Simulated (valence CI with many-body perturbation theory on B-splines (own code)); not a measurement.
Rn⁷³⁺: electric-dipole lines

Computed by relativistic CI+MBPT: three valence electrons over a frozen Dirac-Fock core [Ne], radial functions for each j: 11 s, 11 p, 10 d, 8 f, 5 g, 2 h, with the one-electron correlation potential Σ1, the two-electron term Σ2, the three-electron term Σ3, Breit, model QED; selected CI, second order for the rest, scaled by the run's own slope (own B-spline code, finite nucleus).

The last digits are not significant, and no measured levels were compared; by estimate large intervals hold to a few tenths of a per cent, small ones and those within an open d or f shell to about a per cent.

Lines 1 to 50 of 580 in falling wavelength, among levels below 38520 × 10³ cm⁻¹, chosen from the strongest by gf and those to the six lowest levels. Wavelengths and rates use the calculated energies. Electric multipoles are in the length gauge, E1 and E2 with the static RPA response of the core. Weak lines are less certain than strong ones. Lines between different terms over intervals too small for the method are left out, as are lines whose strength nearly cancels. The highest levels of a list are the least certain.

Levels are named by their leading jj configuration (3d3/2^4 stands for four electrons in 3d with j = 3/2), which in mixed levels can hold well under half, so a name can repeat and another be missing. Letters in brackets count levels of one name in rising energy.

```csv
λ vac (nm),Upper,Lower,A (s⁻¹),log gf,Branch %
14.01,(3s 3p1/2 4p1/2) J=1/2 [a],(3s 3p1/2 4s) J=1/2 [a],1.56e+10,-1.04,0.0
13.93,(3s 3p1/2 4p1/2) J=3/2,(3s 3p1/2 4s) J=3/2,1.01e+10,-0.93,0.0
12.94,(3s^2 4p1/2) J=1/2,(3s^2 4s) J=1/2,2.11e+10,-0.97,0.1
11.39,(3s 3p1/2 4p1/2) J=1/2 [b],(3s 3p1/2 4s) J=3/2,2.76e+10,-0.97,0.0
6.991,(3s 3p1/2 3p3/2) J=3/2 [a],(3s^2 3p3/2) J=3/2,3.01e+09,-2.05,4.9
6.663,(3p1/2 3d3/2 3d5/2) J=9/2,(3s 3d3/2 3d5/2) J=7/2 [b],2.43e+10,-0.79,4.5
6.630,(3p1/2 3p3/2 3d5/2) J=9/2,(3s 3p3/2 3d5/2) J=7/2 [b],1.43e+10,-1.03,0.5
6.282,(3p1/2 3d3/2 3d5/2) J=7/2 [a],(3s 3d3/2 3d5/2) J=5/2 [a],1.99e+10,-1.03,3.4
6.199,(3s 3p1/2 3p3/2) J=5/2,(3s^2 3p3/2) J=3/2,2.26e+10,-1.11,99.6
6.184,(3s 3p1/2 3d5/2) J=7/2,(3s^2 3d5/2) J=5/2,3.54e+10,-0.79,7.4
6.081,(3p1/2 3d5/2^2) J=9/2,(3s 3d5/2^2) J=7/2,5.20e+10,-0.54,5.8
6.041,(3s 3p1/2 3d3/2) J=3/2 [a],(3s 3p1/2 3p3/2) J=3/2 [b],2.23e+08,-3.31,0.1
5.960,(3p1/2 3d5/2^2) J=5/2,(3s 3d5/2^2) J=3/2,4.31e+10,-0.86,3.9
5.749,(3s 3p1/2^2) J=1/2,(3s^2 3p1/2) J=1/2,6.01e+10,-1.23,100.0
5.747,(3p1/2 3p3/2 3d3/2) J=7/2,(3s 3p3/2 3d3/2) J=7/2,2.70e+10,-0.97,0.4
5.723,(3p1/2 3p3/2 3d5/2) J=5/2 [a],(3s 3p3/2 3d5/2) J=3/2 [a],3.88e+10,-0.94,0.9
5.602,(3p1/2 3d5/2^2) J=3/2,(3s 3d5/2^2) J=5/2,6.49e+10,-0.91,5.2
5.571,(3p1/2^2 3p3/2) J=3/2,(3s 3p1/2 3p3/2) J=3/2 [b],5.20e+10,-1.01,3.3
5.568,(3s 3p1/2 3p3/2) J=3/2 [b],(3s^2 3p3/2) J=3/2,3.91e+10,-1.14,1.7
5.566,(3p1/2^2 3d5/2) J=5/2,(3s 3p1/2 3d5/2) J=3/2,5.22e+10,-0.84,8.4
5.510,(3p1/2 3d5/2^2) J=5/2,(3s 3d5/2^2) J=5/2,4.82e+10,-0.88,4.3
5.496,(3p1/2 3d5/2^2) J=7/2,(3s 3d5/2^2) J=9/2,6.37e+10,-0.64,5.6
5.459,(3p1/2 3p3/2 3d5/2) J=3/2 [a],(3s 3p3/2 3d5/2) J=5/2 [a],6.04e+10,-0.97,1.1
5.455,(3p1/2^2 3d5/2) J=5/2,(3s 3p1/2 3d5/2) J=5/2 [b],5.25e+10,-0.85,8.4
5.440,(3s 3p1/2 3d3/2) J=3/2 [a],(3s 3p1/2 3p3/2) J=5/2,1.88e+10,-1.48,5.6
5.386,(3p1/2 3d3/2 3d5/2) J=7/2 [b],(3s 3d3/2 3d5/2) J=9/2,6.36e+10,-0.66,0.8
5.360,(3p1/2 3p3/2 3d5/2) J=5/2 [a],(3s 3p3/2 3d5/2) J=5/2 [a],3.88e+10,-1.00,0.9
5.352,(3p1/2 3p3/2^2) J=5/2,(3s 3p3/2^2) J=5/2,3.87e+10,-1.00,0.9
5.345,(3s 3p1/2 3d3/2) J=5/2,(3s 3p1/2 3p3/2) J=3/2 [b],1.43e+10,-1.43,34.6
5.340,(3p1/2 3d5/2^2) J=9/2,(3s 3d5/2^2) J=9/2,4.23e+10,-0.74,4.7
5.278,(3p1/2 3p3/2 3d5/2) J=7/2 [b],(3s 3p3/2 3d5/2) J=7/2 [a],3.45e+10,-0.94,1.1
5.232,(3s 3p1/2 3p3/2) J=1/2,(3s^2 3p3/2) J=3/2,4.74e+10,-1.41,0.4
5.231,(3p1/2 3p3/2 3d3/2) J=5/2 [a],(3p1/2 3p3/2^2) J=5/2,4.28e+10,-0.98,1.0
5.204,(3p1/2^2 3d3/2) J=3/2,(3s 3p1/2 3d3/2) J=5/2,1.07e+11,-0.76,49.4
5.196,(3p1/2 3p3/2 3d5/2) J=5/2 [b],(3s 3p3/2 3d5/2) J=7/2 [a],5.24e+10,-0.90,0.8
5.180,(3p1/2^2 3d5/2) J=5/2,(3s 3p1/2 3d5/2) J=7/2,9.79e+10,-0.63,15.7
5.163,(3p1/2 3p3/2 3d5/2) J=7/2 [a],(3s 3p3/2 3d5/2) J=9/2,7.52e+10,-0.62,1.2
5.158,(3p1/2 3p3/2^2) J=3/2,(3s 3p3/2^2) J=5/2,7.95e+10,-0.90,0.7
5.088,(3p1/2 3p3/2 3d3/2) J=5/2 [b],(3s 3p3/2 3d3/2) J=7/2,8.35e+10,-0.71,0.8
5.056,(3p1/2^2 3p3/2) J=3/2,(3s 3p1/2 3p3/2) J=5/2,8.27e+10,-0.90,5.2
5.006,(3p1/2^2 3d3/2) J=3/2,(3p1/2^2 3p3/2) J=3/2,7.25e+10,-0.96,33.5
5.000,(3p1/2 3p3/2 3d5/2) J=9/2,(3s 3p3/2 3d5/2) J=9/2,5.31e+10,-0.70,1.8
4.948,(3s 3p1/2 3d3/2) J=3/2 [a],(3s 3p1/2 3p3/2) J=3/2 [a],2.25e+10,-1.48,6.7
4.869,(3s 3p1/2 3d3/2) J=5/2,(3s 3p1/2 3p3/2) J=5/2,1.45e+10,-1.51,35.1
4.675,(3s 3p1/2 3d3/2) J=1/2,(3s 3p1/2 3p3/2) J=3/2 [b],1.94e+09,-2.90,0.0
4.640,(3p1/2 3d3/2 3d5/2) J=9/2,(3p1/2 3p3/2 3d5/2) J=9/2,4.41e+10,-0.85,8.1
4.629,(3p1/2^2 3p3/2) J=3/2,(3s 3p1/2 3p3/2) J=3/2 [a],7.51e+09,-2.02,0.5
4.475,(3s 3p1/2 3d3/2) J=3/2 [b],(3s 3p1/2 3p3/2) J=3/2 [b],3.61e+09,-2.36,0.0
4.167,(3d3/2 3d5/2^2) J=11/2,(3p3/2 3d5/2^2) J=11/2,3.41e+10,-0.97,0.6
4.137,(3s 3p1/2 3d3/2) J=3/2 [b],(3s 3p1/2 3p3/2) J=5/2,9.56e+09,-2.01,0.1
```

A run of the calculation behind this took 37 s (wall time) on one thread of AMD EPYC 9B45 (Zen 5). The host was shared with other jobs.
